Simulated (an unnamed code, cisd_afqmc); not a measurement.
System: V, charge 1, quintet.

Total energies in cc-pwCVTZ-DK, 12 correlated electrons, 5 frozen orbitals. Open shells are spin-unrestricted; no spin-orbit coupling. The -DK rows use spin-free X2C, correlate 3s3p of the metal (1s2s2p frozen) and give its partners the cc-pVXZ-DK valence sets. The Monte Carlo rows (phaseless AFQMC, CISD trial, step 0.005/hartree) carry one-sigma bars that omit the constraint's bias. Outlying blocks are dropped, and bars are widened where a walk drifts. Over all cases where full CI ran beside it in this data, AFQMC minus full CI had a median of +0.1 mEh and passed +0.4 mEh in a tenth of the cases. Open-shell metal atoms are single determinants, not pure terms. All rows here start from the determinant that ends lowest in CCSD(T), which isn't the lowest in HF: another quintet minimum has a lower HF energy, -947.93509 Eh, but a higher CCSD(T) energy, -948.34927 Eh.

The bar of a X2C-AFQMC/CISD walk is widened from 0.29 to 0.58 mEh, since its halves differ by 1.17 mEh.

```tsv
method	program	energy (Eh)	minus CCSDT(Q) (mEh)
HF	unnamed code	-947.91854	439.01
MP2	unnamed code	-948.34175	15.80
CCSD	unnamed code	-948.34614	11.42
CCSD(T)	unnamed code	-948.35719	0.37
CCSDT(Q)	unnamed code	-948.35756	0.00
AFQMC/CISD	cisd_afqmc	-948.3563 ± 0.0006	1.3 ± 0.6
```

The unnamed code is an electronic-structure program.
